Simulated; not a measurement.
Two members of one family (Series CuX(CO)), computed with an electronic-structure code in the gas phase. Binding counts from free atoms in the multiplicity of their measured ground term, without zero-point energy. Names give formal oxidation states. The structures are stationary points that may keep the symmetry of their start.

First: Cu(CO)Me (singlet, charge 0, PBE-D4/def2-SVP geometry).

Cartesian coordinates in Å:
```
Cu 0.4705 -0.0002 0.3517
C 1.8791 0.0219 1.5055
O 2.7507 0.0431 2.2530
C -1.0354 -0.0139 -0.8381
H -1.9877 -0.1797 -0.2892
H -0.9462 -0.8196 -1.5985
H -1.1311 0.9484 -1.3845
```

```csv
level,HOMO (eV),LUMO (eV),gap (eV),binding per atom (eV)
PBE-D4/def2-SVP,-5.43,-3.04,2.39,4.28
PBE-D4/def2-TZVPD,-5.70,-3.26,2.44,4.18
BLYP-D4/def2-TZVP,-5.55,-3.10,2.46,4.07
B3LYP-D4/6-31G,-6.25,-2.31,3.94,4.05
PBE0-D4/def2-SVP,-6.40,-2.16,4.24,4.07
```

Metal–donor distances: 2 × C 1.82 to 1.92 Å.

Second: Cu(CO)(OMe) (singlet, charge 0, PBE-D4/def2-SVP geometry).

Cartesian coordinates in Å:
```
Cu 0.511 0.655 0.979
C 0.490 1.254 2.638
O 0.410 1.611 3.733
O 0.522 0.057 -0.670
C -0.299 -0.717 -1.476
H -1.323 -0.281 -1.615
H -0.449 -1.758 -1.089
H 0.138 -0.822 -2.500
```

Problem. Estimate the same table for the second.

Solution. 
```tsv
level	HOMO (eV)	LUMO (eV)	gap (eV)	binding per atom (eV)
PBE-D4/def2-SVP	-5.11	-2.87	2.24	4.40
PBE-D4/def2-TZVPD	-5.54	-3.18	2.36	4.30
BLYP-D4/def2-TZVP	-5.36	-3.02	2.35	4.18
B3LYP-D4/6-31G	-6.21	-2.32	3.89	4.10
PBE0-D4/def2-SVP	-6.25	-2.14	4.11	4.15
```

Metal–donor distances: 1 × C 1.76 Å, 1 × O 1.75 Å.

Run times: 16 timed runs behind this (inputs of 7 to 8 atoms) took 0.75 to 24 s of wall time each (median 1.7 s), on 4 threads of Arm Neoverse V1 or Arm Neoverse V2. Of these: PBE-D4/def2-SVP single point (2 runs), 0.75 to 0.8 s each; PBE-D4/def2-SVP relaxation (2 runs), 4.9 to 16 s each. Launch command: `dft run in.yaml --threads 4 --pin off --events-out ev --progress --plain --max-ram 3916MiB`. This isn't a like-for-like benchmark. The hosts were shared with other jobs. The program was a development build.
